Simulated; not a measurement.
Q: All-electron atom: Hs in [Rn] 5f14 6d6 7s2. All-electron calculation, Dirac Kohn-Sham, LDA (Slater exchange, Perdew-Wang correlation), spin-unpolarised, spherical densities, point nucleus; open shells fill j = l - 1/2 first. Program: a radial shooting solver on a logarithmic mesh with Libxc functionals. Some entries of the table are withheld. Estimate them.

orbital,occ.,eigenvalue (eV),<r^2> (bohr^2)
1s1/2,2,-174368.8,(1)
2s1/2,2,-34806.76,0.002269
2p1/2,2,-33688.31,0.001495
2p3/2,4,-24830.97,0.002648
3s1/2,2,-9216.838,0.01494
3p1/2,2,-8718.238,0.01318
3p3/2,4,-6593.614,0.01918
3d3/2,4,-5874.727,0.01409
3d5/2,6,-5496.732,0.01562
4s1/2,2,-2569.700,0.06748
4p1/2,2,-2337.221,0.06605
4p3/2,4,-1740.730,0.09070
4d3/2,4,-1395.442,0.08669
4d5/2,6,-1295.933,0.09382
4f5/2,6,-841.3009,0.08157
4f7/2,8,-812.4833,0.08473
5s1/2,2,(2),0.2650
5p1/2,2,-536.9590,0.2783
5p3/2,4,-370.7040,0.3811
5d3/2,4,(3),0.4398
5d5/2,6,(4),0.4783
6s1/2,2,-104.3292,1.173
6p1/2,2,-71.1097,1.388
5f5/2,6,-44.0958,0.7428
6p3/2,4,-40.4592,2.105
5f7/2,8,-39.6030,0.7839
7s1/2,2,-7.8294,8.824
6d3/2,4,-6.2279,4.751
6d5/2,2,-4.3401,5.849

A: 
(1) 1s1/2 <r^2> (bohr^2): 0.0001583
(2) 5s1/2 eigenvalue (eV): -636.8891
(3) 5d3/2 eigenvalue (eV): -230.0684
(4) 5d5/2 eigenvalue (eV): -206.2219

Time and hardware: the calculation behind this needed 0.26 s (wall time) on one thread (processor not recorded).
